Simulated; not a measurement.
Reactions of BH6NOSi (`OBN[SiH3]`).

Calculated with an electronic-structure code (gas phase, PBE0-D4/def2-TZVP geometries, no zero-point term in ΔE). CBS: MP2 limit from def2 TZ/QZ plus the TZ coupled-cluster correction, frozen cores. This one scheme is used for every species. DFT in def2-TZVPP. def2 core potentials past Kr. For Ge, Se, Sn outer-core shells are correlated without core-valence functions, which leaves a few kJ/mol of doubt a bond. Scalar relativity is left out up to krypton. Each species was taken in one conformer, which may not be the lowest.

```tsv
reaction	CCSD(T)/CBS(def2) (kcal/mol)
`OBN[SiH3]` + `OCS` → `[SiH3]OCS` + `NBO`	-9.9
`OBN[SiH3]` + `O[SiH2][NH][AlH2]` → `[AlH2][NH][SiH2]O[SiH3]` + `NBO`	?
`OBN[SiH3]` + `[F][AlH2]` → `O[BH][AlH][F]` + `N[SiH3]`	?
`OBN[SiH3]` + NH₃ → `NBO` + `N[SiH3]`	1.3
`OBN[SiH3]` + `N[SiH]([SiH3])[SnH3]` → `[SiH3]BN[SiH3]` + `N[SiH](O)[SnH3]`	10.5
`OBN[SiH3]` + H–F → `OBF` + `N[SiH3]`	?
`OBN[SiH3]` + `CCN` → `CCN[SiH3]` + `NBO`	0.2
`OBN[SiH3]` + `C[Se][GeH3]` → `[SiH3][Se][GeH3]` + `CNBO`	2.0
`OBN[SiH3]` + propane → `CCCBO` + `N[SiH3]`	28.1
`OBN[SiH3]` + `S[SiH2]S` → `[SiH3]S[SiH2]S` + `NBO`	-4.3
```

(1) Fill in the missing values. (Estimate.)

Largest T1 diagnostic: 0.014, for `O[BH][AlH][F]`.

Answers

(1) The calculation gave: `OBN[SiH3]` + `O[SiH2][NH][AlH2]` → `[AlH2][NH][SiH2]O[SiH3]` + `NBO`: -14.2 kcal/mol; `OBN[SiH3]` + `[F][AlH2]` → `O[BH][AlH][F]` + `N[SiH3]`: +37.7 kcal/mol; `OBN[SiH3]` + H–F → `OBF` + `N[SiH3]`: -7.0 kcal/mol.

Wall times of runs on species here (2 to 14 atoms): PBE0-D4/def2-TZVPP single point (24 runs), 0.15 to 10 s each; PBE0-D4/def2-TZVP relaxation (24 runs), 0.76 s to 2 min each; CCSD(T)/def2-TZVPP single point (24 runs), 0.25 s to 5.3 min each; PBE0-D4/def2-TZVP vibrational analysis (20 runs), 1.2 s to 5 min each. They ran on 2 to 4 threads of various AMD EPYC, Arm Neoverse and Intel Xeon processors (where recorded). Some hosts were shared, so the times are rough. The program was a development build.
